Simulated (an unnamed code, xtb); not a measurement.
PBE against CAM-B3LYP for Ga(O)H, multiplicity 1. Each level is taken at its own relaxed geometries (xtb for GFN1-xTB, GFN2-xTB; the unnamed code for the rest; where no basis is named, def2-TZVP; DFT functionals carry a dispersion term only where D3 is named).

The structure compared is the lowest at CAM-B3LYP among those that both levels reach and that pass the checks made (modes over 15 cm⁻¹, clear bonding, no singlet with degenerate open orbitals and, where defined, T1 under 0.022 for singlets or 0.03 for open shells and <S²> within 0.1 of the pure value). Its geometry at CAM-B3LYP:

```xyz
3

Ga    -0.0397     0.0000    -0.0006
O      1.5943     0.0000     0.0258
H     -1.5547     0.0000    -0.0252
```
Charge 0, spin multiplicity 1.

```
quantity                               GFN1-xTB  GFN2-xTB  HF/6-31G*     HF  PBE  CAM-B3LYP
-------------------------------------  --------  --------  ---------  -----  ---  ---------
mean Ga–H bond (Å)                        1.516     1.555      1.539  1.528  ___      1.515
mean O–Ga bond (Å)                        1.634     1.617      1.625  1.627  ___      1.634
highest mode (cm⁻¹)                        2055      1635       2144   2182  ___       2147
harmonic zero-point energy (kcal/mol)      5.24      4.62       6.02   6.12  ___       5.95
```

**Question.** Estimate the withheld PBE values from the levels shown.

**Answer.** 
- mean Ga–H bond (Å), PBE: 1.534
- mean O–Ga bond (Å), PBE: 1.658
- highest mode (cm⁻¹), PBE: 2035
- harmonic zero-point energy (kcal/mol), PBE: 5.60

PBE − CAM-B3LYP: mean Ga–H bond (Å) +0.019; mean O–Ga bond (Å) +0.023; highest mode (cm⁻¹) -113; harmonic zero-point energy (kcal/mol) -0.35.

The ab initio and DFT runs are restricted. Only some starts were tried; other isomers or loose complexes may lie lower. Modes are matched by rank, not by symmetry. CCSD(T) was run as well, but none of its ends passes the checks.

CAM-B3LYP is itself an approximate functional, so these are differences between two approximations. Differences are taken before rounding.
Bonds are judged by distance (1.2 times the sum of covalent radii, 1.32 for bridging hydrogen, 1.5 where pieces are held stiffly; atoms across a flat four-ring of two O, N, S or halogen bridges, and doubly bridged s-block atoms, are not joined).
